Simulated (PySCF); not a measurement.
Basis-set dependence of population analyses: `Cl[C]1=CC=[CH][GeH2]1`

C₄H₅ClGe.
Atom-mapped SMILES: `[Cl:1][C:2]1=[CH:3][CH:4]=[CH:5][GeH2:6]1` (hydrogens: H7 on C3; H8 on C4; H9 on C5; H10, H11 on Ge6)

PBE0 throughout (PySCF), one geometry, spherical d and f functions. Geometry: PBE0-D3(BJ)/def2-SVP; no solvent, vibrations or thermal averaging. The calculation is non-relativistic, for germanium too. The first 7 of 10 kinds of atom are listed.

Mulliken charges (e):

```
      basis  functions     Cl1      C2      C3      C4      C5     Ge6      H7
     STO-3G         52  -0.107  -0.129  -0.095  -0.090  -0.221  +0.496  +0.091
   pcSseg-0         84  +0.066  -0.670  -0.129  -0.191  -0.701  +0.897  +0.253
      6-31G         86  +0.119  -0.545  -0.064  -0.113  -0.429  +0.583  +0.195
     6-31G*        116  +0.019  -0.180  -0.152  -0.158  -0.237  +0.064  +0.190
    cc-pVDZ        126  -0.055  -0.262  +0.066  +0.007  -0.176  +0.428  +0.018
   def2-SVP        131  -0.090  -0.171  -0.001  -0.024  -0.199  +0.462  +0.032
aug-cc-pVDZ        200  -0.266  -0.701  +1.435  +0.822  -0.113  -0.119  -0.444
  def2-TZVP        239  -0.090  -0.069  -0.124  -0.101  -0.283  +0.249  +0.130
    cc-pVTZ        267  -0.104  -0.099  -0.113  -0.091  -0.266  +0.437  +0.129
   pcSseg-2        320  -0.115  -0.066  -0.001  -0.061  -0.120  +0.356  +0.048
```

IAO charges (e):

| basis | functions | Cl1 | C2 | C3 | C4 | C5 | Ge6 | H7 |
| --- | --- | --- | --- | --- | --- | --- | --- | --- |
| STO-3G | 52 | -0.005 | -0.313 | -0.154 | -0.141 | -0.395 | +0.802 | +0.142 |
| pcSseg-0 | 84 | +0.001 | -0.270 | -0.158 | -0.131 | -0.392 | +0.570 | +0.162 |
| 6-31G | 86 | -0.013 | -0.256 | -0.161 | -0.132 | -0.395 | +0.581 | +0.165 |
| 6-31G* | 116 | -0.009 | -0.253 | -0.159 | -0.125 | -0.393 | +0.593 | +0.158 |
| cc-pVDZ | 126 | -0.005 | -0.251 | -0.166 | -0.128 | -0.400 | +0.618 | +0.159 |
| def2-SVP | 131 | +0.003 | -0.252 | -0.165 | -0.124 | -0.398 | +0.624 | +0.155 |
| aug-cc-pVDZ | 200 | -0.009 | -0.251 | -0.170 | -0.132 | -0.407 | +0.622 | +0.163 |
| def2-TZVP | 239 | 0.000 | -0.262 | -0.169 | -0.130 | -0.412 | +0.639 | +0.162 |
| cc-pVTZ | 267 | -0.004 | -0.259 | -0.169 | -0.130 | -0.411 | +0.637 | +0.162 |
| pcSseg-2 | 320 | -0.002 | -0.261 | -0.168 | -0.131 | -0.412 | +0.636 | +0.162 |

Hirshfeld charges (e):

```
      basis  functions     Cl1      C2      C3      C4      C5     Ge6      H7
     STO-3G         52  -0.137  -0.015  -0.043  -0.034  -0.110  +0.338  +0.033
   pcSseg-0         84  -0.037  -0.090  -0.062  -0.037  -0.145  +0.341  +0.050
      6-31G         86  -0.043  -0.088  -0.053  -0.034  -0.147  +0.314  +0.057
     6-31G*        116  -0.051  -0.069  -0.051  -0.034  -0.137  +0.276  +0.056
    cc-pVDZ        126  -0.038  -0.076  -0.060  -0.038  -0.141  +0.317  +0.051
   def2-SVP        131  -0.026  -0.076  -0.065  -0.039  -0.142  +0.314  +0.050
aug-cc-pVDZ        200  -0.026  -0.089  -0.071  -0.048  -0.151  +0.333  +0.057
  def2-TZVP        239  -0.034  -0.084  -0.067  -0.046  -0.147  +0.329  +0.055
    cc-pVTZ        267  -0.034  -0.084  -0.064  -0.043  -0.148  +0.330  +0.055
   pcSseg-2        320  -0.029  -0.087  -0.068  -0.046  -0.150  +0.331  +0.055
```

ESP-fitted charges (e):

| basis | functions | Cl1 | C2 | C3 | C4 | C5 | Ge6 | H7 |
| --- | --- | --- | --- | --- | --- | --- | --- | --- |
| STO-3G | 52 | -0.181 | +0.058 | -0.101 | -0.104 | -0.213 | +0.321 | +0.094 |
| pcSseg-0 | 84 | -0.101 | -0.133 | -0.089 | -0.125 | -0.445 | +0.497 | +0.158 |
| 6-31G | 86 | -0.105 | -0.106 | -0.064 | -0.130 | -0.362 | +0.397 | +0.139 |
| 6-31G* | 116 | -0.067 | -0.146 | -0.014 | -0.126 | -0.301 | +0.267 | +0.114 |
| cc-pVDZ | 126 | -0.052 | -0.191 | -0.010 | -0.105 | -0.341 | +0.385 | +0.111 |
| def2-SVP | 131 | -0.046 | -0.185 | -0.011 | -0.116 | -0.335 | +0.392 | +0.109 |
| aug-cc-pVDZ | 200 | -0.067 | -0.178 | +0.002 | -0.130 | -0.353 | +0.410 | +0.111 |
| def2-TZVP | 239 | -0.062 | -0.172 | -0.003 | -0.134 | -0.354 | +0.408 | +0.110 |
| cc-pVTZ | 267 | -0.066 | -0.164 | -0.004 | -0.130 | -0.341 | +0.394 | +0.109 |
| pcSseg-2 | 320 | -0.072 | -0.157 | -0.007 | -0.131 | -0.352 | +0.400 | +0.111 |

Q: Which scheme is steadiest as the basis changes?

A: Largest range over the bases for any column: Hirshfeld 0.11 e, IAO 0.23 e, ESP-fitted 0.25 e, Mulliken 1.59 e. Hirshfeld charges move least and Mulliken charges most, counted in e. Without the minimal STO-3G basis the ranges are Hirshfeld 0.07, IAO 0.07, ESP-fitted 0.23, Mulliken 1.59 e.

Q: How much do the charges still move between the two largest bases, cc-pVTZ and pcSseg-2?

A: At most, over all atoms: Mulliken 0.146 e, IAO 0.003 e, Hirshfeld 0.005 e, ESP-fitted 0.011 e.

Q: What do the same runs give for the total energy, the frontier levels and the dipole moment?

A: 
```json
{"basis": "STO-3G", "energy (Eh)": "-2661.2616", "HOMO (eV)": "-4.57", "LUMO (eV)": "1.54", "μ (D)": "2.13"}
{"basis": "pcSseg-0", "energy (Eh)": "-2688.7295", "HOMO (eV)": "-6.83", "LUMO (eV)": "-1.73", "μ (D)": "1.84"}
{"basis": "6-31G", "energy (Eh)": "-2691.5571", "HOMO (eV)": "-6.53", "LUMO (eV)": "-1.41", "μ (D)": "1.91"}
{"basis": "6-31G*", "energy (Eh)": "-2691.6757", "HOMO (eV)": "-6.45", "LUMO (eV)": "-1.38", "μ (D)": "1.72"}
{"basis": "cc-pVDZ", "energy (Eh)": "-2691.9683", "HOMO (eV)": "-6.54", "LUMO (eV)": "-1.52", "μ (D)": "1.55"}
{"basis": "def2-SVP", "energy (Eh)": "-2691.4684", "HOMO (eV)": "-6.57", "LUMO (eV)": "-1.57", "μ (D)": "1.41"}
{"basis": "aug-cc-pVDZ", "energy (Eh)": "-2691.9786", "HOMO (eV)": "-6.65", "LUMO (eV)": "-1.71", "μ (D)": "1.60"}
{"basis": "def2-TZVP", "energy (Eh)": "-2692.0540", "HOMO (eV)": "-6.63", "LUMO (eV)": "-1.68", "μ (D)": "1.54"}
{"basis": "cc-pVTZ", "energy (Eh)": "-2692.0950", "HOMO (eV)": "-6.62", "LUMO (eV)": "-1.65", "μ (D)": "1.58"}
{"basis": "pcSseg-2", "energy (Eh)": "-2692.1025", "HOMO (eV)": "-6.67", "LUMO (eV)": "-1.72", "μ (D)": "1.59"}
```

The dipole is fixed by the density alone, so its range of 0.72 D shows that the density itself changes with the basis, not only its division among atoms.

Run times: 10 timed runs behind this (inputs of 11 atoms) took 5.3 s to 1.9 min of wall time each (median 16 s), on one thread of Arm Neoverse V1. For example: PBE0/STO-3G NMR shielding, 5.3 s; PBE0/6-31G NMR shielding, 10 s; PBE0/def2-SVP NMR shielding, 13 s; PBE0/cc-pVDZ NMR shielding, 20 s; PBE0/aug-cc-pVDZ NMR shielding, 47 s; PBE0/pcSseg-2 NMR shielding, 1.9 min. Each time covers all that its run computed. The hosts were shared, so the times are rough.
